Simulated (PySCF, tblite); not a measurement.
Isomers of C7H10FP, one GFN2-xTB conformer each. Single-point energies are computed at PBE0/pcSseg-1 (PySCF, gas phase, no added dispersion term), electronic only.

```json
{"SMILES": "FC1=CCCP1C1CC1", "GFN2-xTB relative energy (kJ/mol)": "17.9"}
{"SMILES": "C=C(C)P1CCC=C1F", "GFN2-xTB relative energy (kJ/mol)": "31.5"}
{"SMILES": "C=CCP1CC=C(F)C1", "GFN2-xTB relative energy (kJ/mol)": "25.5"}
{"SMILES": "C=CP=C=C(F)C(C)C", "GFN2-xTB relative energy (kJ/mol)": "167.2"}
{"SMILES": "C/C(F)=P/C1=CCCC1", "GFN2-xTB relative energy (kJ/mol)": "18.7"}
{"SMILES": "C=CC1=C(F)CCP1C", "GFN2-xTB relative energy (kJ/mol)": "0.0"}
```

Conformers: `[F:1][C:2]1=[CH:3][CH2:4][CH2:5][P:6]1[CH:7]1[CH2:8][CH2:9]1` with C5–P6–C7–C8 -172°, C2–C3–C4–C5 12°, C3–C4–C5–P6 -18°, C4–C5–P6–C7 -81°, P6–C7–C8–C9 108°; `[CH2:1]=[C:2]([CH3:3])[P:4]1[CH2:5][CH2:6][CH:7]=[C:8]1[F:9]` with C1–C2–P4–C5 -57°, C2–P4–C5–C6 -75°, P4–C5–C6–C7 -26°, C5–C6–C7–C8 18°, C2–P4–C8–C7 88°; `[CH2:1]=[CH:2][CH2:3][P:4]1[CH2:5][CH:6]=[C:7]([F:8])[CH2:9]1` with C1–C2–C3–P4 112°, C2–C3–P4–C5 -165°, C3–P4–C5–C6 80°, P4–C5–C6–C7 13°, C6–C7–C9–P4 -13°, C3–P4–C9–C7 -80°; `[CH2:1]=[CH:2][P:3]=[C:4]=[C:5]([F:6])[CH:7]([CH3:8])[CH3:9]` with C1–C2–P3–C4 180°, C4–C5–C7–C8 -117°; `[CH3:1]/[C:2]([F:3])=[P:4]/[C:5]1=[CH:6][CH2:7][CH2:8][CH2:9]1` with C2–P4–C5–C6 -166°, C5–C6–C7–C8 12°, C6–C7–C8–C9 -19°, C7–C8–C9–C5 18°, P4–C5–C9–C8 167°; `[CH2:1]=[CH:2][C:3]1=[C:4]([F:5])[CH2:6][CH2:7][P:8]1[CH3:9]` with C1–C2–C3–C4 -179°, C3–C4–C6–C7 -13°, C4–C6–C7–P8 19°, C6–C7–P8–C9 80°, C2–C3–P8–C7 -170°.

**Question.** What does PBE0/pcSseg-1 give for the same structures?

**Answer.** 
| SMILES | PBE0/pcSseg-1 E (Eh) | PBE0/pcSseg-1 (kJ/mol) | GFN2-xTB (kJ/mol) | point group |
| --- | --- | --- | --- | --- |
| C=CC1=C(F)CCP1C | -713.31737 | 0.0 | 0.0 | C1 |
| C=CCP1CC=C(F)C1 | -713.30660 | 28.3 | 25.5 | C1 |
| C/C(F)=P/C1=CCCC1 | -713.30456 | 33.6 | 18.7 | C1 |
| C=C(C)P1CCC=C1F | -713.29982 | 46.1 | 31.5 | C1 |
| FC1=CCCP1C1CC1 | -713.29618 | 55.6 | 17.9 | C1 |
| C=CP=C=C(F)C(C)C | -713.25842 | 154.8 | 167.2 | C1 |

Both levels put the same isomer lowest; measured from each level's own lowest isomer, the values differ by up to 37.7 kJ/mol (FC1=CCCP1C1CC1: 17.9 against 55.6). As drawn, the highest has cumulated double bonds, which the lowest lacks. Neighbours about 10 kJ/mol apart or less (C=CCP1CC=C(F)C1 and C/C(F)=P/C1=CCCC1; C=C(C)P1CCC=C1F and FC1=CCCP1C1CC1) can change places with a better method, another conformer or zero-point energy.

**Question.** Which frontier levels, dipoles and rotational constants go with these structures?

**Answer.** 
```csv
SMILES,"HOMO (eV, PBE0/pcSseg-1)",LUMO (eV),dipole (D),"A, B, C (MHz)"
C=CC1=C(F)CCP1C,-6.35,-0.76,1.70,"1545, 1492, 888.1"
C=CCP1CC=C(F)C1,-6.95,0.00,1.08,"1904, 1088, 822.7"
C/C(F)=P/C1=CCCC1,-6.27,-1.36,0.27,"3314, 801.8, 663.2"
C=C(C)P1CCC=C1F,-6.56,-0.04,2.41,"1772, 1369, 1005"
FC1=CCCP1C1CC1,-6.69,0.09,2.52,"2060, 1148, 878.8"
C=CP=C=C(F)C(C)C,-7.08,-1.99,1.98,"2824, 592.3, 570.3"
```

**Question.** What happens when harmonic zero-point energies from GFN2-xTB frequencies are added?

**Answer.** 
| SMILES | ZPE (kJ/mol) | electronic (kJ/mol) | with ZPE (kJ/mol) |
| --- | --- | --- | --- |
| C=CC1=C(F)CCP1C | 389.4 | 0.0 | 0.0 |
| C=CCP1CC=C(F)C1 | 389.2 | 28.3 | 28.1 |
| C/C(F)=P/C1=CCCC1 | 396.8 | 33.6 | 41.0 |
| C=C(C)P1CCC=C1F | 391.2 | 46.1 | 47.9 |
| FC1=CCCP1C1CC1 | 395.5 | 55.6 | 61.7 |
| C=CP=C=C(F)C(C)C | 388.1 | 154.8 | 153.5 |

The zero-point energies span 8.7 kJ/mol. The order is unchanged.

Wall-clock times with 19 atoms in the input, where recorded: PBE0/pcSseg-1 NMR shielding in PySCF (6 runs), 28 s to 2.8 min each. They ran on one thread of Arm Neoverse N1 or Arm Neoverse V2 (where recorded). Some hosts were shared, so the times are rough.
